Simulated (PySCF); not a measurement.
## Computed vibrations of [Ta(H2CO)4]3+

[Ta(H2CO)4]3+ (singlet). PySCF 2.14.0, RKS B3LYP, Ta def2-SVP with ECP60, O def2-SVP, C def2-SVP, H def2-SVP; non-relativistic Hamiltonian with scalar-relativistic core potentials where named; density fitting; no spin-orbit coupling. Central differences of gradients.

```xyz
17

Ta    0.0000    0.0000    0.0000
O     1.1954    1.0964    1.1034
C     1.9333    1.7699    1.8729
H     1.9992    1.4969    2.9415
H     2.5031    2.6206    1.4570
O    -1.1954   -1.0964    1.1034
C    -1.9333   -1.7699    1.8729
H    -1.9992   -1.4969    2.9415
H    -2.5031   -2.6206    1.4570
O     1.1954   -1.0964   -1.1034
C     1.9333   -1.7699   -1.8729
H     2.5031   -2.6206   -1.4570
H     1.9992   -1.4969   -2.9415
O    -1.1954    1.0964   -1.1034
C    -1.9333    1.7699   -1.8729
H    -2.5031    2.6206   -1.4570
H    -1.9992    1.4969   -2.9415
```

Run from Python with OMP_NUM_THREADS=4. Where DIIS fails, smearing, a level shift and second-order steps follow.
It took 3.2 min on 4 threads of Intel(R) Xeon(R) 6975P-C (Granite Rapids), on a shared host.

(1) What are the harmonic wavenumbers and infrared intensities?

(2) Is this a minimum?

## Answers

(1) Modes are labelled in D2; negative numbers are unstable modes, those under 60 cm⁻¹ near the noise; a finer grid moves soft modes by up to 10 cm⁻¹.
```csv
cm⁻¹,km/mol,symmetry
25,0.0,a
63,0.0,a
67,3.3,b3
71,6.5,b1
78,17.4,b2
94,0.0,a
195,5.1,b3
197,44.3,b1
233,39.8,b2
233,0.0,a
248,3.9,b2
280,72.7,b1
319,168.7,b3
329,0.0,a
384,2.4,b2
405,11.0,b1
415,1.2,b3
431,0.0,a
440,31.5,b2
442,0.0,b3
444,3.0,b1
1130,38.5,b3
1130,0.0,a
1130,21.9,b1
1131,2.4,b2
1188,23.2,b1
1188,4.7,b3
1189,0.0,a
1189,40.7,b2
1452,25.5,b1
1453,45.1,b3
1453,27.0,b2
1457,0.0,a
1544,0.1,b1
1544,4.3,b3
1544,1.7,b2
1549,0.0,a
3046,226.4,b2
3046,233.0,b1
3047,290.4,b3
3052,0.0,a
3203,11.8,b3
3203,51.7,b1
3204,77.3,b2
3204,0.0,a
```

(2) Yes, within the noise of the softest modes. Ideal gas at 298.15 K and 1 bar: S = 493.2 J/(mol K), Cp = 193.2 J/(mol K), H − H(0 K) = 38.5 kJ/mol (rigid rotor, harmonic modes, spin degeneracy alone; the modes under 60 cm⁻¹ make these uncertain).
